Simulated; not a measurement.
C2H3AlCl, SMILES `C=[CH][Al-][Cl]` (charge -1, multiplicity 3).

Z-matrix (Å, degrees):
```
C
C 1 1.3557
H 2 1.0876 1 121.68
H 2 1.0906 3 115.82 1 -179.99
H 1 1.0949 2 115.67 3 -180.00
Al 1 1.9381 5 115.23 2 180.00
Cl 6 2.2182 1 115.85 5 -179.99
```
Charge -1, spin multiplicity 3.

Give the CASSCF energy and the corrected energy for frozen-core SC-NEVPT2@CASSCF(2e,2o)/aug-cc-pVTZ // PBE0-D3(BJ)/def2-TZVPD.


```yaml
CASSCF energy: -778.9833 Ha
corrected_energy: -779.5670 Ha
```
